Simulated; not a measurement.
Program: an electronic-structure code.

Input file:

```yaml
crystal:
  periodic: [false, false, false]
  atoms:
    - { symbol: "N", position_ang: [-1.488065, 0.71241, -0.153188] }
    - { symbol: C, position_ang: [-0.366972, -0.165343, -0.394283] }
    - { symbol: C, position_ang: [0.424003, -0.699234, 0.843439] }
    - { symbol: Al, position_ang: [1.599592, -0.0242, -0.534923] }
    - { symbol: H, position_ang: [-1.910957, 1.009875, -1.033231] }
    - { symbol: H, position_ang: [-1.194674, 1.565416, 0.322077] }
    - { symbol: H, position_ang: [-0.702255, -1.013353, -1.014652] }
    - { symbol: H, position_ang: [0.382933, 0.023885, 1.680452] }
    - { symbol: H, position_ang: [0.155847, -1.697645, 1.220211] }
    - { symbol: H, position_ang: [3.100558, 0.28817, -0.935912] }
magnetization:
  spin_polarized: true
basis:
  gaussian: { orbitals: def2-SVP }
hamiltonian:
  xc: b3lyp
  dispersion: d4
neb:
  order_check: false
  images: 7
  f_tol: 0.05
  max_iterations: 8
  final_atoms:
    - { symbol: "N", position_ang: [-1.33948734, 0.43804126, -0.48290018] }
    - { symbol: C, position_ang: [0.08960776, 0.15239593, -0.28557626] }
    - { symbol: C, position_ang: [0.54868718, -0.60733606, 0.94294217] }
    - { symbol: Al, position_ang: [1.86038299, 0.02935778, -0.44213217] }
    - { symbol: H, position_ang: [-1.49125339, 0.95689161, -1.35621201] }
    - { symbol: H, position_ang: [-1.7545949, 1.00423583, 0.28371335] }
    - { symbol: H, position_ang: [-1.92676928, -0.41832725, -0.53162304] }
    - { symbol: H, position_ang: [0.46410636, -0.11591154, 1.93822323] }
    - { symbol: H, position_ang: [0.27384715, -1.68174337, 1.03967241] }
    - { symbol: H, position_ang: [3.27548347, 0.2423768, -1.10611749] }
  initial_path: idpp
  optimiser: bfgs
```

Launched with:

```bash
$ dft run input.yaml --threads 2 --pin off --max-ram 3072MiB --backend cpu --events-out ev --progress --plain --runs-dir out
```

What happens when this is run?

The program refused the input.

```
Error: YAML parse error: error: line 38 column 14: unknown variant `bfgs`, expected one of quadratic_models, fire, lbfgs
  --> <input>:38:14
   |
36 |     - { symbol: H, position_ang: [3.27548347, 0.2423768, -1.10611749] }
37 |   initial_path: idpp
38 |   optimiser: bfgs
   |              ^ unknown variant `bfgs`, expected one of quadratic_models, fire, lbfgs
```

Run time: the B3LYP-D4/def2-SVP path search behind this (10 atoms in its input) lasted 0.02 s of wall time on 2 threads of Intel Xeon 6975P-C (Granite Rapids). The host was shared with other jobs. The program was a development build.
